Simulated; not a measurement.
Series: sandwiches with metal-metal bonds or inorganic rings. Isolated molecules, 0 K electronic values unless said otherwise. Each species was relaxed from one start; no search for lower structures was made at this level. Multiplicities of some members were assumed. In the def2 sets, heavy atoms carry core potentials.

Calculation: B3LYP-D3(BJ)/def2-SVPD // PBE-D3(BJ)/def2-SVP. All candidates: neutral, multiplicity 1. B3LYP has the VWN-RPA correlation part, as in Gaussian.

```json
{
 "LUMO": "-0.81 eV",
 "vertical electron affinity (Delta-SCF)": "-0.33 eV",
 "HOMO": "-5.71 eV"
}
```

Q: Which member has these values?
(A) Mg2Cp2
(B) Zn2Cp2
(C) diberyllocene Be2Cp2
(D) Cd2Cp2

A: A, Mg2Cp2. The others give diberyllocene Be2Cp2: 0.35 eV, -1.03 eV, -5.21 eV; Cd2Cp2: -1.61 eV, 0.12 eV, -6.11 eV; Zn2Cp2: -0.28 eV, -1.04 eV, -6.41 eV
